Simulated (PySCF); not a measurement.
**Electron correlation in P+ (phosphorus, charge +1)**

[Ne] 3s2 3p1 4s1, high-spin 3P determinant (an excited configuration). All numbers are calculated (PySCF 2.14, scalar relativity by spin-free X2C-1e, in aug-cc-pCVTZ-DK). Frozen: [Ne]; 4 electrons correlated.

```csv
level,correlation energy (mhartree)
CCSD,-76.59
(T),-2.40
CCSD(T),-78.99
```

Diagnostics: T1 = 0.016, D1 = 0.0329, largest double amplitude 0.100.

The outer electron is Rydberg-like, and this basis confines it to a smaller radius and binds it less than a complete one would.

Cost of the coupled-cluster step: about 8 core-seconds, for 4 correlated electrons.
